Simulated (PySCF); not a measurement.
Method used: PBE0-D3(BJ)/def2-SVP geometry optimisation, gas phase in PySCF. Rigid rotors, one computed conformer each. Atoms past krypton carry def2 core potentials.

Species:
1. fluorothioborine, `FB=S`
2. `C[CH2][Sn]([SiH3])([SiH3])[SiH3]` (SnEt(SiH3)3)
3. `FC(F)(F)C=S`

Rotational constants (MHz) and dipole components (D):

| set | A | B | C | μa | μb | μc |
| --- | --- | --- | --- | --- | --- | --- |
| P | – | 4929 | 4929 | 1.26 | 0.00 | 0.00 |
| Q | 972.6 | 856.7 | 768.1 | 0.65 | 0.00 | 0.93 |
| R | 5512 | 1857 | 1835 | 0.45 | 1.19 | 0.01 |

**Question.** Match each set to its species.

**Answer.** P = 1, Q = 2, R = 3.

- 1 (set P): mass 62.0 u, 3 heavy atoms, longest extent 2.9 Å, C∞v, linear, I = 102.52 u·Å².
- 2 (set Q): mass 241.9 u, 6 heavy atoms, longest extent 7.3 Å, asymmetric top, Ia, Ib, Ic = 519.6, 589.9, 657.9 u·Å².
- 3 (set R): mass 114.0 u, 6 heavy atoms, longest extent 3.6 Å, Cs, near-prolate asymmetric top, Ia, Ib, Ic = 91.7, 272.1, 275.4 u·Å².

Point groups hold within 0.08 Å; constants that symmetry makes equal can differ a little in the computed geometry, and forbidden dipole components can keep a residue. No structure here is proved a minimum.

Cost: 3 timed runs behind this (PBE0-D3(BJ)/def2-SVP geometry optimisation; inputs of 3 to 20 atoms) took 2 s to 3.7 min of wall time each, on one thread of Arm Neoverse V2 or Intel Xeon at 2.7 GHz (where recorded). Some hosts were shared, so the times are rough.
